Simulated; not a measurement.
The actinium ion Ac+, 88 electrons, occupied as [Rn] 7p2 (not the ground configuration). Method: Dirac Kohn-Sham, PBE, spin-unpolarised, spherical densities, point nucleus; open shells fill j = l - 1/2 first; computed with a radial shooting solver on a logarithmic mesh with Libxc functionals.

X-ray form factor f0, the Fourier transform of the density (f0(0) = 88):

sin(theta)/lambda (1/angstrom),f0 (electrons)
0.05,86.313
0.1,82.632
0.15,78.585
0.2,74.469
0.25,70.346
0.3,66.407
0.4,59.480
0.5,53.647
0.6,48.568
0.8,40.230
1,33.902
1.25,27.793
1.5,23.018
2,16.901

Timing: the calculation behind this needed 0.19 s (wall time) on one thread of Arm Neoverse V2. The host was shared, so the time is rough.
